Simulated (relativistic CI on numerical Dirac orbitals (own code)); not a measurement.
Energy levels of Sg104+

These numbers are calculated, not measured: Dirac-Coulomb-Breit CI, KLI orbitals optimised for each configuration, model QED, unscaled Slater integrals (own radial code, finite nucleus).

Configurations in the expansion: 1s², 1s2s, 1s2p, 1s3s, 1s3p, 1s3d, 1s4s, 1s4p, 1s4d, 1s4f, 1s5s, 1s5p, 1s5d, 1s5f, 1s5g, 1s6s, 1s6p, 1s6d, 2s². Levels of other configurations are missing.

```
No.  Configuration  Term  J  E (eV)    %  Next component (%)  jj configuration (%)
  1            1s²    ¹S  0       0  100                              closed (100)
  2           1s2s    ³S  1  134722  100                               1s 2s (100)
  3           1s2p   ³P°  1  134830   67              33 ¹P°        1s 2p1/2 (100)
  4           1s2p   ³P°  0  135047  100                            1s 2p1/2 (100)
  5           1s2s    ¹S  0  135117  100                               1s 2s (100)
  6           1s2p   ³P°  2  143836  100                            1s 2p3/2 (100)
  7           1s2p   ¹P°  1  143910   67              33 ³P°        1s 2p3/2 (100)
  8           1s3s    ³S  1  162576  100                               1s 3s (100)
  9           1s3p   ³P°  1  162597   67              33 ¹P°        1s 3p1/2 (100)
 10           1s3p   ³P°  0  162651  100                            1s 3p1/2 (100)
 11           1s3s    ¹S  0  162679  100                               1s 3s (100)
 12           1s3p   ³P°  2  165284  100                            1s 3p3/2 (100)
 13           1s3d    ³D  2  165289   60               40 ¹D        1s 3d3/2 (100)
 14           1s3d    ³D  1  165302  100                            1s 3d3/2 (100)
 15           1s3p   ¹P°  1  165308   67              33 ³P°        1s 3p3/2 (100)
 16           1s3d    ³D  3  165897  100                            1s 3d5/2 (100)
 17           1s3d    ¹D  2  165904   60               40 ³D        1s 3d5/2 (100)
 18           1s4s    ³S  1  171882  100                               1s 4s (100)
 19           1s4p   ³P°  1  171889   67              33 ¹P°        1s 4p1/2 (100)
 20           1s4p   ³P°  0  171910  100                            1s 4p1/2 (100)
 21           1s4s    ¹S  0  171922  100                               1s 4s (100)
 22           1s4p   ³P°  2  173001  100                            1s 4p3/2 (100)
 23           1s4d    ³D  2  173003   60               40 ¹D        1s 4d3/2 (100)
 24           1s4d    ³D  1  173009  100                            1s 4d3/2 (100)
 25           1s4p   ¹P°  1  173011   67              33 ³P°        1s 4p3/2 (100)
 26           1s4f   ³F°  3  173263   57              43 ¹F°        1s 4f5/2 (100)
 27           1s4d    ³D  3  173263  100                            1s 4d5/2 (100)
 28           1s4f   ³F°  2  173265  100                            1s 4f5/2 (100)
 29           1s4d    ¹D  2  173266   60               40 ³D        1s 4d5/2 (100)
 30           1s4f   ³F°  4  173384  100                            1s 4f7/2 (100)
```

Energies count from the lowest computed level; ° marks odd parity. Filled j subshells are mostly left out of the jj labels.

The mean weight of the leading LS term, summed over parents, in these 30 levels is 87 %, and that of the leading jj configuration (from the same eigenvectors) 100 %, so jj coupling describes them better and the LS labels are nominal.

At this charge energies of transitions that change n are usually good to better than 1 %, and those within a shell (Δn = 0) to a few per cent.

LS names give the leading component of a level, which can be under half, so a name can repeat, a term be missing and a line seem to break the LS rules.

A run of the calculation behind this took 1.5 s of wall time on one thread (processor not recorded).
